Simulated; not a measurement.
Molecular dynamics of C3H12ClNOSi2

Input:

```yaml
crystal:
  periodic: [false, false, false]
  atoms:
    - { symbol: Si, position_ang: [0.058366, 0.069069, 0.011742] }
    - { symbol: O, position_ang: [-0.052482, -0.478456, 1.569158] }
    - { symbol: Si, position_ang: [-1.498648, -0.636631, 2.438517] }
    - { symbol: H, position_ang: [-2.528551, -1.303676, 1.669493] }
    - { symbol: H, position_ang: [-1.173573, -1.423954, 3.604402] }
    - { symbol: H, position_ang: [-1.994169, 0.656866, 2.860798] }
    - { symbol: C, position_ang: [1.867322, 0.17207, -0.414119] }
    - { symbol: H, position_ang: [2.362832, -0.771289, -0.166638] }
    - { symbol: H, position_ang: [2.016547, 0.36125, -1.48069] }
    - { symbol: H, position_ang: [2.359136, 0.969579, 0.15134] }
    - { symbol: "N", position_ang: [-0.753052, 1.602815, -0.225913] }
    - { symbol: C, position_ang: [-2.229065, 1.596864, -0.395828] }
    - { symbol: H, position_ang: [-2.69585, 0.91512, 0.330508] }
    - { symbol: H, position_ang: [-2.625164, 2.610323, -0.216037] }
    - { symbol: H, position_ang: [-2.549275, 1.281813, -1.408519] }
    - { symbol: C, position_ang: [-0.13189, 2.57916, -1.156734] }
    - { symbol: H, position_ang: [-0.284185, 2.330038, -2.226145] }
    - { symbol: H, position_ang: [-0.571174, 3.575897, -0.983262] }
    - { symbol: H, position_ang: [0.949792, 2.647448, -0.969758] }
    - { symbol: Cl, position_ang: [-0.841617, -1.397906, -1.253916] }
basis:
  gaussian: { orbitals: STO-3G }
hamiltonian:
  xc: pbe0
md:
  timestep: 1.0
  n_steps: 48
  ensemble: nve
  temperature: 400.0
  initial_velocities: maxwell_boltzmann
  seed: 730950
```

Run as:

```bash
$ dft run input.yaml --threads 1 --pin off --max-ram 2048MiB --backend cpu --events-out ev --progress --plain --runs-dir out
```

It starts from a relaxed structure.

Output, in part (step lines, the closing report, with atoms numbered from 0):

```
md step     0: t =     0.00 fs  T =   400.0 K  F+E_penalty+E_count = -34702.98921380 eV  E_kin = 0.930672 eV  conserved = -34702.05854181 eV  (23 SCF iters)
md step     1: t =     1.00 fs  T =   356.9 K  F+E_penalty+E_count = -34702.87986700 eV  E_kin = 0.830287 eV  conserved = -34702.04958019 eV  (26 SCF iters)
md step     2: t =     2.00 fs  T =   278.4 K  F+E_penalty+E_count = -34702.68300659 eV  E_kin = 0.647780 eV  conserved = -34702.03522635 eV  (27 SCF iters)
md step     3: t =     3.00 fs  T =   243.8 K  F+E_penalty+E_count = -34702.60354300 eV  E_kin = 0.567283 eV  conserved = -34702.03626012 eV  (26 SCF iters)
md step     4: t =     4.00 fs  T =   252.3 K  F+E_penalty+E_count = -34702.63358417 eV  E_kin = 0.587114 eV  conserved = -34702.04646995 eV  (27 SCF iters)
md step     5: t =     5.00 fs  T =   247.3 K  F+E_penalty+E_count = -34702.62516359 eV  E_kin = 0.575378 eV  conserved = -34702.04978549 eV  (27 SCF iters)
md step     6: t =     6.00 fs  T =   208.4 K  F+E_penalty+E_count = -34702.52720203 eV  E_kin = 0.484923 eV  conserved = -34702.04227931 eV  (27 SCF iters)
md step     7: t =     7.00 fs  T =   179.1 K  F+E_penalty+E_count = -34702.45054767 eV  E_kin = 0.416658 eV  conserved = -34702.03389008 eV  (27 SCF iters)
md step     8: t =     8.00 fs  T =   203.5 K  F+E_penalty+E_count = -34702.51229663 eV  E_kin = 0.473370 eV  conserved = -34702.03892637 eV  (27 SCF iters)
md step     9: t =     9.00 fs  T =   254.0 K  F+E_penalty+E_count = -34702.64104135 eV  E_kin = 0.591064 eV  conserved = -34702.04997752 eV  (27 SCF iters)
md step    10: t =    10.00 fs  T =   270.0 K  F+E_penalty+E_count = -34702.67900826 eV  E_kin = 0.628211 eV  conserved = -34702.05079711 eV  (27 SCF iters)
md step    11: t =    11.00 fs  T =   247.1 K  F+E_penalty+E_count = -34702.61581604 eV  E_kin = 0.574933 eV  conserved = -34702.04088277 eV  (27 SCF iters)
md step    12: t =    12.00 fs  T =   238.3 K  F+E_penalty+E_count = -34702.59201289 eV  E_kin = 0.554555 eV  conserved = -34702.03745831 eV  (27 SCF iters)
md step    13: t =    13.00 fs  T =   261.5 K  F+E_penalty+E_count = -34702.65513833 eV  E_kin = 0.608503 eV  conserved = -34702.04663556 eV  (27 SCF iters)
md step    14: t =    14.00 fs  T =   269.8 K  F+E_penalty+E_count = -34702.67908747 eV  E_kin = 0.627827 eV  conserved = -34702.05125998 eV  (27 SCF iters)
md step    15: t =    15.00 fs  T =   236.3 K  F+E_penalty+E_count = -34702.59428244 eV  E_kin = 0.549867 eV  conserved = -34702.04441589 eV  (27 SCF iters)
md step    16: t =    16.00 fs  T =   200.8 K  F+E_penalty+E_count = -34702.50186001 eV  E_kin = 0.467265 eV  conserved = -34702.03459455 eV  (27 SCF iters)
md step    17: t =    17.00 fs  T =   216.8 K  F+E_penalty+E_count = -34702.54176430 eV  E_kin = 0.504430 eV  conserved = -34702.03733478 eV  (24 SCF iters)
md step    18: t =    18.00 fs  T =   266.9 K  F+E_penalty+E_count = -34702.67159238 eV  E_kin = 0.620922 eV  conserved = -34702.05067052 eV  (27 SCF iters)
md step    19: t =    19.00 fs  T =   277.3 K  F+E_penalty+E_count = -34702.70020184 eV  E_kin = 0.645160 eV  conserved = -34702.05504180 eV  (27 SCF iters)
md step    20: t =    20.00 fs  T =   224.0 K  F+E_penalty+E_count = -34702.56507924 eV  E_kin = 0.521225 eV  conserved = -34702.04385452 eV  (27 SCF iters)
md step    21: t =    21.00 fs  T =   170.2 K  F+E_penalty+E_count = -34702.42904700 eV  E_kin = 0.396042 eV  conserved = -34702.03300516 eV  (27 SCF iters)
md step    22: t =    22.00 fs  T =   174.7 K  F+E_penalty+E_count = -34702.44551428 eV  E_kin = 0.406366 eV  conserved = -34702.03914860 eV  (27 SCF iters)
md step    23: t =    23.00 fs  T =   207.3 K  F+E_penalty+E_count = -34702.53220340 eV  E_kin = 0.482404 eV  conserved = -34702.04979941 eV  (27 SCF iters)
md step    24: t =    24.00 fs  T =   207.4 K  F+E_penalty+E_count = -34702.53262890 eV  E_kin = 0.482659 eV  conserved = -34702.04996973 eV  (27 SCF iters)
md step    25: t =    25.00 fs  T =   173.4 K  F+E_penalty+E_count = -34702.44337646 eV  E_kin = 0.403341 eV  conserved = -34702.04003566 eV  (27 SCF iters)
md step    26: t =    26.00 fs  T =   161.5 K  F+E_penalty+E_count = -34702.40990166 eV  E_kin = 0.375764 eV  conserved = -34702.03413732 eV  (27 SCF iters)
md step    27: t =    27.00 fs  T =   202.9 K  F+E_penalty+E_count = -34702.51443366 eV  E_kin = 0.472055 eV  conserved = -34702.04237847 eV  (27 SCF iters)
md step    28: t =    28.00 fs  T =   252.9 K  F+E_penalty+E_count = -34702.64042827 eV  E_kin = 0.588318 eV  conserved = -34702.05211037 eV  (27 SCF iters)
md step    29: t =    29.00 fs  T =   256.5 K  F+E_penalty+E_count = -34702.64702448 eV  E_kin = 0.596691 eV  conserved = -34702.05033375 eV  (27 SCF iters)
md step    30: t =    30.00 fs  T =   224.4 K  F+E_penalty+E_count = -34702.56239580 eV  E_kin = 0.522146 eV  conserved = -34702.04025008 eV  (27 SCF iters)
md step    31: t =    31.00 fs  T =   210.0 K  F+E_penalty+E_count = -34702.52796008 eV  E_kin = 0.488489 eV  conserved = -34702.03947119 eV  (27 SCF iters)
md step    32: t =    32.00 fs  T =   217.6 K  F+E_penalty+E_count = -34702.55486265 eV  E_kin = 0.506301 eV  conserved = -34702.04856211 eV  (27 SCF iters)
md step    33: t =    33.00 fs  T =   200.7 K  F+E_penalty+E_count = -34702.51717900 eV  E_kin = 0.467036 eV  conserved = -34702.05014261 eV  (27 SCF iters)
md step    34: t =    34.00 fs  T =   150.0 K  F+E_penalty+E_count = -34702.39013655 eV  E_kin = 0.349095 eV  conserved = -34702.04104190 eV  (26 SCF iters)
md step    35: t =    35.00 fs  T =   118.2 K  F+E_penalty+E_count = -34702.30794986 eV  E_kin = 0.275093 eV  conserved = -34702.03285706 eV  (25 SCF iters)
md step    36: t =    36.00 fs  T =   148.8 K  F+E_penalty+E_count = -34702.38560793 eV  E_kin = 0.346149 eV  conserved = -34702.03945885 eV  (27 SCF iters)
md step    37: t =    37.00 fs  T =   204.6 K  F+E_penalty+E_count = -34702.52805603 eV  E_kin = 0.476018 eV  conserved = -34702.05203759 eV  (27 SCF iters)
md step    38: t =    38.00 fs  T =   216.1 K  F+E_penalty+E_count = -34702.55503562 eV  E_kin = 0.502747 eV  conserved = -34702.05228839 eV  (27 SCF iters)
md step    39: t =    39.00 fs  T =   182.9 K  F+E_penalty+E_count = -34702.46515889 eV  E_kin = 0.425440 eV  conserved = -34702.03971867 eV  (27 SCF iters)
md step    40: t =    40.00 fs  T =   173.7 K  F+E_penalty+E_count = -34702.43865015 eV  E_kin = 0.404108 eV  conserved = -34702.03454183 eV  (27 SCF iters)
md step    41: t =    41.00 fs  T =   215.2 K  F+E_penalty+E_count = -34702.54667562 eV  E_kin = 0.500630 eV  conserved = -34702.04604588 eV  (27 SCF iters)
md step    42: t =    42.00 fs  T =   247.3 K  F+E_penalty+E_count = -34702.62934285 eV  E_kin = 0.575279 eV  conserved = -34702.05406365 eV  (27 SCF iters)
md step    43: t =    43.00 fs  T =   221.3 K  F+E_penalty+E_count = -34702.56362848 eV  E_kin = 0.514801 eV  conserved = -34702.04882746 eV  (27 SCF iters)
md step    44: t =    44.00 fs  T =   166.2 K  F+E_penalty+E_count = -34702.42401362 eV  E_kin = 0.386618 eV  conserved = -34702.03739575 eV  (27 SCF iters)
md step    45: t =    45.00 fs  T =   147.3 K  F+E_penalty+E_count = -34702.37726719 eV  E_kin = 0.342612 eV  conserved = -34702.03465555 eV  (27 SCF iters)
md step    46: t =    46.00 fs  T =   180.3 K  F+E_penalty+E_count = -34702.46342836 eV  E_kin = 0.419563 eV  conserved = -34702.04386550 eV  (27 SCF iters)
md step    47: t =    47.00 fs  T =   215.3 K  F+E_penalty+E_count = -34702.55194337 eV  E_kin = 0.500938 eV  conserved = -34702.05100501 eV  (27 SCF iters)
md step    48: t =    48.00 fs  T =   211.6 K  F+E_penalty+E_count = -34702.53959559 eV  E_kin = 0.492284 eV  conserved = -34702.04731130 eV  (23 SCF iters)
Total energy: -34702.53961969 eV, -1275.2948087975 hartree
Atom 0 at     0.084408    -0.016924     0.029672 Å, force     0.107094     0.710784    -0.506391 eV/Å
Atom 1 at     0.020434    -0.579733     1.578957 Å, force    -0.677778    -0.055964     0.283951 eV/Å
Atom 2 at    -1.468114    -0.427856     2.414717 Å, force    -0.293490    -1.028712     0.163554 eV/Å
Atom 3 at    -2.555983    -1.240979     1.841900 Å, force     0.628156     0.266833     0.111053 eV/Å
Atom 4 at    -1.150421    -0.920894     3.724696 Å, force    -0.040016    -0.120244     0.221811 eV/Å
Atom 5 at    -1.984975     0.895363     2.560635 Å, force     0.079543     0.562982    -0.078119 eV/Å
Atom 6 at     1.861491     0.121680    -0.450401 Å, force     0.165054     1.255020     1.146853 eV/Å
Atom 7 at     2.484784    -0.489337     0.187424 Å, force     0.238160    -0.398478     0.348808 eV/Å
Atom 8 at     2.005014    -0.199391    -1.453400 Å, force     0.271535    -0.213603    -1.338527 eV/Å
Atom 9 at     2.214167     1.168221    -0.328682 Å, force    -0.167240    -0.710624    -0.253990 eV/Å
Atom 10 at    -0.793557     1.503377    -0.116027 Å, force    -1.169899    -0.786925     0.289293 eV/Å
Atom 11 at    -2.231163     1.338829    -0.547020 Å, force     0.021010    -0.950157     2.250624 eV/Å
Atom 12 at    -2.792242     0.838013     0.304458 Å, force     0.583837    -0.054379    -1.419690 eV/Å
Atom 13 at    -2.683476     2.302601    -0.574379 Å, force    -0.485598     1.635201    -0.349397 eV/Å
Atom 14 at    -2.404329     0.843652    -1.520484 Å, force     0.173591    -0.191671     0.218182 eV/Å
Atom 15 at    -0.207973     2.607100    -0.866843 Å, force     0.933605     0.685483    -0.767093 eV/Å
Atom 16 at    -0.467942     2.514833    -1.922702 Å, force     0.051462     0.161812    -0.777941 eV/Å
Atom 17 at    -0.564644     3.603249    -0.552246 Å, force    -0.192592    -0.139534     0.344977 eV/Å
Atom 18 at     0.894807     2.626417    -0.808800 Å, force    -0.238105    -0.063226     0.173955 eV/Å
Atom 19 at    -0.867155    -1.317775    -1.340136 Å, force     0.011671    -0.564599    -0.061914 eV/Å
Dipole moment:     0.148192     0.439881     0.213254 e Å
```

The run went to its last step. The conserved energy stayed within 1.3 meV per atom of its start (net change 0.56 meV per atom), so the integration is sound. A run of 0.048 ps of so small a system gives no equilibrium averages. Limits of this set-up: minimal basis.

The same pairs are bonded in the first frame and the last. Pairs count as bonded within 1.25 times the sum of covalent radii (0.12 Å more for H–H).

Last frame:

```xyz
20
Properties=species:S:1:pos:R:3
Si 0.084 -0.017 0.030
O 0.020 -0.580 1.579
Si -1.468 -0.428 2.415
H -2.556 -1.241 1.842
H -1.150 -0.921 3.725
H -1.985 0.895 2.561
C 1.861 0.122 -0.450
H 2.485 -0.489 0.187
H 2.005 -0.199 -1.453
H 2.214 1.168 -0.329
N -0.794 1.503 -0.116
C -2.231 1.339 -0.547
H -2.792 0.838 0.304
H -2.683 2.303 -0.574
H -2.404 0.844 -1.520
C -0.208 2.607 -0.867
H -0.468 2.515 -1.923
H -0.565 3.603 -0.552
H 0.895 2.626 -0.809
Cl -0.867 -1.318 -1.340
```

Time of the run: 11 min on 1 thread of AMD EPYC 7R43 64-Core Processor (Zen 3), on a shared host, peak memory 0.21 GiB.
